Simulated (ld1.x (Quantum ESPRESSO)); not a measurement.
Plane-wave convergence, ultrasoft potential for zinc (Zn)

| Quantity | Value |
| --- | --- |
| Element | zinc |
| Generator | ld1.x (Quantum ESPRESSO) 7.5 |
| Type | ultrasoft |
| Functional | PBEsol |
| Relativity | non-relativistic |
| Frozen core | [Ar] |
| Valence charge | 12 |
| Reference configuration | 3d10 4s1.75 4p0.25 |
| Partial waves | 4s (bound): rcut 1.70, rcutus 2.30 bohr; 4s channel at 1.85 Ry: rcut 1.70, rcutus 2.30 bohr; 4p (bound): rcut 2.90, rcutus 3.10 bohr; 4p channel at 0.6 Ry: rcut 2.90, rcutus 3.10 bohr; 3d (bound): rcut 1.25, rcutus 1.45 bohr; 3d channel at 0.05 Ry: rcut 1.25, rcutus 1.45 bohr |
| Local potential | all-electron potential smoothed inside 1.95 bohr (lloc = -1) |
| Core correction | a·sin(br)/r model core, default radius (core density twice the valence density) |
| Augmentation charge | built from norm-conserving waves at rcut, not smoothed further |

The pseudo-atom Hamiltonian at the reference potential is diagonalised in spherical Bessel functions j_l(qr) that vanish at 20 bohr, with q² up to the cutoff. All-electron valence levels (Ry): 4s -0.4573, 4p -0.1034, 3d -0.8213.

How do the lowest levels (Ry) of each channel move with the cutoff, and are there ghosts?

```tsv
cutoff (Ry)	s #1	s #2	p #1	d #1	f #1	Σ f·Δε (mRy)
8	-0.4573	-0.0106	-0.1034	0.0491	0.0998	8703.9
12	-0.4573	-0.0106	-0.1034	0.0465	0.0998	8677.8
18	-0.4574	-0.0106	-0.1034	-0.2629	0.0998	5583.6
21	-0.4574	-0.0106	-0.1034	-0.4396	0.0998	3817.3
30	-0.4574	-0.0106	-0.1034	-0.7135	0.0998	1078.3
40	-0.4574	-0.0106	-0.1034	-0.8104	0.0998	109.1
50	-0.4574	-0.0106	-0.1034	-0.8203	0.0998	9.8
60	-0.4574	-0.0106	-0.1034	-0.8205	0.0998	7.9
70	-0.4574	-0.0106	-0.1034	-0.8208	0.0998	4.5
90	-0.4574	-0.0106	-0.1034	-0.8212	0.0998	0.8
110	-0.4574	-0.0106	-0.1034	-0.8212	0.0998	0.7
400	-0.4574	-0.0106	-0.1034	-0.8213	0.0998	0.0
```

Result: no extra level below or beside the all-electron valence levels (s, p, d, f tested); 10 mRy is reached at 50 Ry and 1 mRy at 90 Ry.

Cost: the calculation behind this took 1.4 s of wall time on one thread (processor not recorded).
